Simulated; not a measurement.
Species: Xe IV. Configuration: [Kr] 4d10 5s2 5p3. Calculated with a radial shooting solver on a logarithmic mesh with Libxc functionals: Dirac Kohn-Sham, BLYP, spin-unpolarised, spherical densities, finite nucleus; open shells fill j = l - 1/2 first; Fermi nuclear charge, rms radius 4.7859 fm.

X-ray form factor f0, the Fourier transform of the density (f0(0) = 51):

| sin(theta)/lambda (1/angstrom) | f0 (electrons) |
|---|---|
| 0.05 | 50.347 |
| 0.1 | 48.546 |
| 0.15 | 45.982 |
| 0.2 | 43.091 |
| 0.25 | 40.199 |
| 0.3 | 37.480 |
| 0.4 | 32.721 |
| 0.5 | 28.748 |
| 0.6 | 25.439 |
| 0.8 | 20.631 |
| 1 | 17.598 |
| 1.25 | 14.877 |
| 1.5 | 12.481 |
| 2 | 8.563 |

Time and hardware: the run behind this took 0.2 s (wall time) on one thread (processor not recorded).
